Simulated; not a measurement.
The numbers below are computed, except where a source is named.
All-electron atom: Pb III in [Kr] 4d10 4f14 5s2 5p5 5d10 6s2 6d1 (not the ground configuration). Level of theory: scalar-relativistic Kohn-Sham, PW91, spin-polarised, spherical densities, finite nucleus; open shells are filled with parallel spins first (spin-orbit coupling, left out, can overturn this in heavy ions); Fermi nuclear charge, rms radius 5.5012 fm (a radial shooting solver on a logarithmic mesh with Libxc functionals).

Local quantities along the radius. ELF = 1/(1 + alpha^2) is the electron localisation function; alpha = (tau - tau_W)/tau_unif compares the Pauli kinetic energy density with that of the uniform gas (summed over spins); -r V(r) is the screened charge that the Kohn-Sham potential of spin up presents (atomic units); r v_xc is r times the local exchange-correlation potential of spin up (hartree bohr). tau is taken from the large components.

| r (bohr) | ELF | alpha | -r V(r) | r v_xc |
|---|---|---|---|---|
| 0.001587 | 0.999 | 0.02653 | 81.19 | -0.1852 |
| 0.001848 | 0.999 | 0.02865 | 81.04 | -0.2014 |
| 0.002168 | 0.999 | 0.03151 | 80.87 | -0.2206 |
| 0.002545 | 0.999 | 0.03521 | 80.66 | -0.2420 |
| 0.002986 | 0.998 | 0.04009 | 80.42 | -0.2655 |
| 0.003476 | 0.998 | 0.04624 | 80.15 | -0.2898 |
| 0.004079 | 0.997 | 0.05500 | 79.83 | -0.3171 |
| 0.004787 | 0.996 | 0.06723 | 79.45 | -0.3458 |
| 0.005618 | 0.993 | 0.08474 | 79.02 | -0.3752 |
| 0.00654 | 0.988 | 0.1090 | 78.55 | -0.4033 |
| 0.007675 | 0.979 | 0.1472 | 77.98 | -0.4320 |
| 0.009007 | 0.959 | 0.2068 | 77.33 | -0.4586 |
| 0.01057 | 0.917 | 0.3015 | 76.58 | -0.4822 |
| 0.0123 | 0.836 | 0.4431 | 75.78 | -0.5011 |
| 0.01444 | 0.691 | 0.6693 | 74.82 | -0.5173 |
| 0.01695 | 0.512 | 0.9760 | 73.73 | -0.5310 |
| 0.01989 | 0.378 | 1.284 | 72.51 | -0.5449 |
| 0.02334 | 0.333 | 1.415 | 71.13 | -0.5667 |
| 0.02717 | 0.378 | 1.282 | 69.68 | -0.6090 |
| 0.03188 | 0.502 | 0.9952 | 68.00 | -0.6821 |
| 0.03741 | 0.643 | 0.7457 | 66.13 | -0.7646 |
| 0.0439 | 0.728 | 0.6110 | 64.06 | -0.8354 |
| 0.05111 | 0.737 | 0.5976 | 61.89 | -0.8814 |
| 0.05998 | 0.658 | 0.7208 | 59.41 | -0.9040 |
| 0.07038 | 0.495 | 1.009 | 56.72 | -0.9058 |
| 0.0826 | 0.363 | 1.325 | 53.82 | -0.9072 |
| 0.09616 | 0.372 | 1.299 | 50.91 | -0.9541 |
| 0.1128 | 0.519 | 0.9629 | 47.72 | -1.074 |
| 0.1324 | 0.672 | 0.6994 | 44.36 | -1.187 |
| 0.1554 | 0.710 | 0.6390 | 40.87 | -1.236 |
| 0.1809 | 0.602 | 0.8130 | 37.47 | -1.211 |
| 0.2123 | 0.369 | 1.308 | 33.82 | -1.143 |
| 0.2491 | 0.293 | 1.554 | 30.15 | -1.125 |
| 0.2924 | 0.467 | 1.068 | 26.61 | -1.290 |
| 0.3403 | 0.661 | 0.7157 | 23.31 | -1.433 |
| 0.3994 | 0.717 | 0.6284 | 20.01 | -1.492 |
| 0.4687 | 0.637 | 0.7542 | 17.02 | -1.429 |
| 0.55 | 0.447 | 1.113 | 14.38 | -1.303 |
| 0.6455 | 0.313 | 1.482 | 12.09 | -1.201 |
| 0.7514 | 0.376 | 1.289 | 10.23 | -1.214 |
| 0.8818 | 0.554 | 0.8969 | 8.542 | -1.281 |
| 1.035 | 0.633 | 0.7611 | 7.078 | -1.288 |
| 1.214 | 0.593 | 0.8290 | 5.865 | -1.229 |
| 1.414 | 0.502 | 0.9962 | 4.960 | -1.136 |
| 1.659 | 0.408 | 1.204 | 4.244 | -1.026 |
| 1.947 | 0.337 | 1.403 | 3.727 | -0.9181 |
| 2.285 | 0.258 | 1.696 | 3.353 | -0.8180 |
| 2.66 | 0.158 | 2.312 | 3.092 | -0.7338 |
| 3.121 | 0.092 | 3.147 | 2.900 | -0.6724 |
| 3.663 | 0.081 | 3.360 | 2.810 | -0.6748 |
| 4.298 | 0.081 | 3.370 | 2.730 | -0.6588 |
| 5.004 | 0.063 | 3.856 | 2.590 | -0.5563 |
| 5.872 | 0.034 | 5.340 | 2.451 | -0.4387 |
| 6.891 | 0.013 | 8.888 | 2.418 | -0.4143 |
| 8.087 | 0.003 | 17.97 | 2.590 | -0.5892 |
| 9.414 | 0.000 | 46.73 | 2.219 | -0.2188 |
| 11.05 | 0.000 | 179.2 | 2.020 | -0.01996 |

On this mesh the ELF has minima near r = 0.023, 0.083, 0.25, 0.65 bohr, which separate the shells, and maxima near 0.051 (0.74), 0.16 (0.71), 0.40 (0.72), 1.0 (0.63).

Time and hardware: the run behind this took 0.32 s of wall time on one thread of Arm Neoverse V2. The host was shared with other jobs.
